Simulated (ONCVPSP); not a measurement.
## Plane-wave convergence, ONCV potential for Np (Z = 93)

| Property | Result |
| --- | --- |
| Element | Np (Z = 93) |
| Generator | ONCVPSP 4.0.1 |
| Type | optimised norm-conserving Vanderbilt (ONCV) |
| Functional | revPBE |
| Relativity | fully relativistic |
| Frozen core | [Xe] 4f14 5d10 |
| Valence charge | 15 |
| Reference configuration | 5f4 6s2 6p6 6d1 7s1 7p1 |
| Partial waves | 6s+7s: rc 2.25 bohr, ncon 3, nbas 6, qcut 5.1 1/bohr, 2 projectors; 6p+7p: rc 2.80 bohr, ncon 4, nbas 7, qcut 5.3 1/bohr, 2 projectors; 6d: rc 3.50 bohr, ncon 4, nbas 9, qcut 3.5 1/bohr, 2 projectors, debl 1.6 Ha; 5f: rc 1.75 bohr, ncon 5, nbas 9, qcut 8.6 1/bohr, 2 projectors, debl 3.5 Ha |
| Local potential | polynomial inside 1.25 bohr (lpopt 5, dvloc0 1 Ha) |
| Core correction | none |

Open shells are filled in proportion to 2j + 1.

Question: For each optimised wave give the share of its norm inside rc, the residual kinetic energy above qcut (Ha) and the cutoffs (Ha) for errors of 10, 1, 0.1 and 0.01 mHa per electron.

Answer:

```csv
wave,norm inside rc,residual KE,10 mHa,1 mHa,0.1 mHa,0.01 mHa
6s,0.947,1.0e-05,7.0,9.4,11.2,14.4
7s,0.071,8.9e-06,5.7,8.9,11.1,13.6
6p j=3/2,0.926,9.7e-08,3.4,5.9,9.3,11.0
7p j=3/2,0.037,8.7e-08,2.3,3.7,8.2,10.6
6p j=1/2,0.972,2.9e-08,5.0,6.5,7.9,8.9
7p j=1/2,0.066,1.6e-07,3.4,5.0,6.3,9.7
6d j=5/2,0.662,1.2e-05,3.3,4.5,5.3,6.6
d projector 2 j=5/2,0.213,3.5e-04,4.3,5.5,8.0,22.9
6d j=3/2,0.719,2.3e-05,3.5,4.7,5.5,8.7
d projector 2 j=3/2,0.218,5.6e-04,4.5,5.8,9.4,28.5
5f j=7/2,0.752,4.9e-04,30.1,35.3,85.4,109.9
f projector 2 j=7/2,0.165,2.7e-03,33.1,48.5,120.9,138.3
5f j=5/2,0.774,5.6e-04,30.4,35.6,91.1,110.7
f projector 2 j=5/2,0.170,3.0e-03,33.4,51.0,122.2,138.9
```

The occupied waves need 36 Ha and 91 Ha for 1 and 0.1 mHa. Note: ghosts flagged at negative energy: s at -123.6 eV, p3/2 at -11.1 eV; GHOST(+) flagged for p1/2 at 25.0 eV, d5/2 at 109.8 eV, d5/2 at 115.0 eV, d3/2 at 373.0 eV. A true bound ghost makes a file unfit for plane-wave use.

Cost: the ONCVPSP run behind this took 15 s (wall time) on one thread (processor not recorded).
